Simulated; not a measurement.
Gas-phase electronic energies from the program, PBE0-D4/def2-TZVP geometries. CCSD(T)/CBS adds triple-zeta CCSD(T) − MP2 to the extrapolated MP2 energy (def2 sets, frozen cores). This one scheme is used for every species. For Ge outer-core shells are correlated without core-valence functions, which leaves a few kJ/mol of doubt a bond. Scalar relativity is left out up to krypton. Each species was taken in one conformer, which may not be the lowest.

Reaction (ligand exchange at a Ge–F bond): `[F][Ge]([F])([F])[F]` + CH₃OH → `C[O][Ge]([F])([F])[F]` + H–F

```csv
species,HF/def2-TZVPP energy (Eh)
`[F][Ge]([F])([F])[F]`,-2473.47001
CH₃OH,-115.09501
`C[O][Ge]([F])([F])[F]`,-2488.49171
H–F,-100.06520
```

Work out ΔE.

ΔE = (-2488.49171) + (-100.06520) − (-2473.47001) − (-115.09501) = 0.00811 Eh = +21.3 kJ/mol. CCSD(T)/CBS gives +5.3 kJ/mol.

Largest T1 diagnostic among the species: 0.012.

From BLYP to BHLYP (50 % exact exchange), in def2-TZVPP and without D4, ΔE moves by −3.3 kJ/mol. Leaving LDA and LC-ωPBE aside and taking each functional with its dispersion term where it has one, the values, not all of them listed here, spread over 9.9 kJ/mol, from revPBE-D4 to B97M-V. LDA lies −7.6 kJ/mol from PBE without D4.

Wall-clock times of runs on species here (2 to 9 atoms): revPBE-D4/def2-TZVPP single point (4 runs), 0.15 to 6.5 s each; PBE0-D4/def2-TZVP vibrational analysis (3 runs), 1.2 to 29 s each. They ran on 2 to 4 threads of Intel Xeon 6975P-C (where recorded). Some hosts were shared, so the times are rough. The program was a development build.
